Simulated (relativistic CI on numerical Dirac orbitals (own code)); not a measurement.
Computed by Dirac-Coulomb-Breit CI, KLI orbitals optimised for each configuration, model QED (radiative potential, 1s self-energy scaled to tabulated hydrogen-like ionisation energies up to Z = 110 and extrapolated), unscaled Slater integrals (own radial code, finite nucleus).

CI space (outside the closed core [Ar] 3d10): 4s2.4p6.4d7, 4s2.4p6.4d6.4f, 4s2.4p5.4d8, 4s2.4p5.4d7.4f, 4s.4p6.4d8, 4s.4p6.4d7.4f, 4s2.4p6.4d6.5s, 4s2.4p6.4d5.4f.5s, 4s2.4p6.4d6.5p, 4s2.4p5.4d7.5s, 4s2.4p6.4d6.5f, 4s2.4p6.4d5.5s.5p, 4p6.4d8.4f, 4s2.4p6.4d6.6s, 4s.4p6.4d7.5s, 4p6.4d9, 4p5.4d10, 4p5.4d9.4f, 4s2.4p6.4d5.5s2, 4s2.4p6.4d4.4f.5s2, 4s2.4p5.4d5.4f.5s2, 4s.4p6.4d5.4f.5s2, 4p6.4d8.5s, 4p5.4d9.5s, 4p5.4d8.4f.5s, 4p6.4d7.5s2, 4p6.4d6.4f.5s2, 4p5.4d8.5s2, 4p5.4d7.4f.5s2. Double excitations out of closed p, d and f shells are left out; levels of such configurations are missing from the list, as are those of other unlisted configurations, and high levels can miss mixing partners.

At this charge energies of transitions that change n are usually good to better than 1 %, and those within a shell (Δn = 0) to a few per cent.

Outline of the computed level scheme of Cn LXX. Lowest level of each configuration: 4s2.4p6.4d7 4F_9/2 at 0.000 eV; 4s2.4p6.4d6.4f 4G°_9/2 at 373.992 eV.

Some strong electric-dipole decays among the lowest 45 levels: 4s2.4p6.4d6.4f 4G°_11/2 → 4s2.4p6.4d7 4F_9/2 (1.3e+12 s⁻¹); 4s2.4p6.4d6.4f 2F°_7/2 → 4s2.4p6.4d7 2D_5/2 (8.4e+11 s⁻¹); 4s2.4p6.4d6.4f 2D°_3/2 → 4s2.4p6.4d7 2P_3/2 (7.1e+11 s⁻¹); 4s2.4p6.4d6.4f 2F°_5/2 → 4s2.4p6.4d7 2D_5/2 (5.2e+11 s⁻¹); 4s2.4p6.4d6.4f 2D°_5/2 → 4s2.4p6.4d7 2P_3/2 (3.9e+11 s⁻¹); 4s2.4p6.4d6.4f 4F°_9/2 → 4s2.4p6.4d7 4F_9/2 (3.2e+11 s⁻¹); 4s2.4p6.4d6.4f 2F°_5/2 → 4s2.4p6.4d7 2P_3/2 (2.8e+11 s⁻¹); 4s2.4p6.4d6.4f 2D°_3/2 → 4s2.4p6.4d7 2D_5/2 (2.7e+11 s⁻¹).

LS names give the leading component of a level, which can be under half, so a name can repeat, a term be missing and a line seem to break the LS rules.

Cost: the calculation behind this took 21 s on one thread of Arm Neoverse N1. The host was shared, so the time is rough.
